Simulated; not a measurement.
Results of a calculation; reference values are marked as such.
Lr3+, 100 electrons, occupied as [Rn] 5f14.

Level of theory: Dirac Kohn-Sham, PBE, spin-unpolarised, spherical densities, finite nucleus; Fermi nuclear charge, rms radius 5.95 fm (estimated from 0.836 A^(1/3) + 0.57 fm) (a radial shooting solver on a logarithmic mesh with Libxc functionals).

Energy parts (eV):
total: -1026548.82
kinetic: 1351000.37
electron-nucleus: -2735152.41
Hartree: 373760.55
exchange-correlation: -16157.33

Orbitals (lengths in bohr, moments of r in powers of bohr):
| orbital | occ. | eigenvalue (eV) | <1/r> |
|---|---|---|---|
| 1s1/2 | 2 | -153277.0 | 152.6 |
| 2s1/2 | 2 | -29963.87 | 39.72 |
| 2p1/2 | 2 | -29066.38 | 39.87 |
| 2p3/2 | 4 | -22236.28 | 26.01 |
| 3s1/2 | 2 | -7843.304 | 14.21 |
| 3p1/2 | 2 | -7418.861 | 14.16 |
| 3p3/2 | 4 | -5799.455 | 10.47 |
| 3d3/2 | 4 | -5132.981 | 10.38 |
| 3d5/2 | 6 | -4829.456 | 9.735 |
| 4s1/2 | 2 | -2141.814 | 6.091 |
| 4p1/2 | 2 | -1941.135 | 5.992 |
| 4p3/2 | 4 | -1495.744 | 4.732 |
| 4d3/2 | 4 | -1180.198 | 4.562 |
| 4d5/2 | 6 | -1102.589 | 4.334 |
| 4f5/2 | 6 | -686.8233 | 4.103 |
| 4f7/2 | 8 | -664.8887 | 4.018 |
| 5s1/2 | 2 | -520.0930 | 2.780 |
| 5p1/2 | 2 | -435.3369 | 2.670 |
| 5p3/2 | 4 | -317.0933 | 2.182 |
| 5d3/2 | 4 | -193.2876 | 1.964 |
| 5d5/2 | 6 | -175.9854 | 1.870 |
| 6s1/2 | 2 | -95.8839 | 1.156 |
| 6p1/2 | 2 | -69.9399 | 1.034 |
| 6p3/2 | 4 | -51.2102 | 0.8263 |
| 5f5/2 | 6 | -38.6809 | 1.372 |
| 5f7/2 | 8 | -36.0120 | 1.329 |

The highest occupied level is 5f7/2 at -36.012 eV. The density falls to 0.001 e/bohr^3 at r = 3.24 bohr. The electron density at the nucleus is 1.574e+07 e/bohr^3. Summed over all electrons, <r^2> = 46.55 bohr^2, which gives a Langevin (diamagnetic) susceptibility term of -36.9 x 10^-6 cm^3/mol. For comparison, the ionisation energy in NIST's Atomic Spectra Database is 43.6 eV (semi-empirical). In exact Kohn-Sham theory the highest level is minus the ionisation energy, but local and semilocal functionals leave it too shallow, through self-interaction and a potential that decays too fast; potentials with the right tail come closer.

The calculation behind this took 0.21 s (wall time) on one thread (processor not recorded).
